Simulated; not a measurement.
Question: The plutonium ion Pu89+, configuration [He] 2s2 2p1 (the NIST ground configuration). Calculated with a radial shooting solver on a logarithmic mesh with Libxc functionals: scalar-relativistic Kohn-Sham, BLYP, spin-polarised, spherical densities, finite nucleus; open shells are filled with parallel spins first (spin-orbit coupling, left out, can overturn this in heavy ions); Fermi nuclear charge, rms radius 5.8948 fm. Some entries of the table are withheld. Estimate them.

| orbital | occ. | eigenvalue (hartree) | <r^2> (bohr^2) |
|---|---|---|---|
| 1s up | 1 | -4935.419 | 0.0002448 |
| 1s down | 1 | -4934.381 | 0.0002447 |
| 2s up | 1 | -1237.313 | 0.003440 |
| 2s down | 1 | -1235.237 | 0.003444 |
| 2p up | 1 | -1094.015 | (1) |
| 2p down | 0 | -1091.713 | (2) |
| 3s up | 0 | -522.4545 | 0.01904 |
| 3s down | 0 | -521.9690 | 0.01915 |
| 3p up | 0 | (3) | 0.01940 |
| 3p down | 0 | (4) | 0.01953 |

Answer: 
(1) 2p up <r^2> (bohr^2): 0.003025
(2) 2p down <r^2> (bohr^2): 0.003031
(3) 3p up eigenvalue (hartree): -480.5413
(4) 3p down eigenvalue (hartree): -480.0771

Timing: the run behind this needed 0.09 s (wall time) on one thread (processor not recorded).
